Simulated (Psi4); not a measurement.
Input for Psi4:
```
memory 2 GB

molecule {
0 2
  C     0.00264829   -0.06828774   -0.33519194
  C    -0.00792577    0.20437077    1.00315867
  F     1.10369101   -0.18963354   -1.05085347
  F    -1.08703009   -0.23997814   -1.05790539
  N    -0.01689762    0.43571527    2.13871848
}

set basis 6-31g*
set reference uks

energy('svwn')
print_variables()
```

Question: Predict the <S^2> from SVWN/6-31G* run with Psi4.

Answer: 0.753

Question: What is the computed number of basis functions (SVWN/6-31G*)?

Answer: 75

Question: Estimate the total energy that SVWN/6-31G* returns for this input.

Answer: -328.8938 Eh

These values belong to the state on which the SCF converged, which isn't shown to be the lowest.
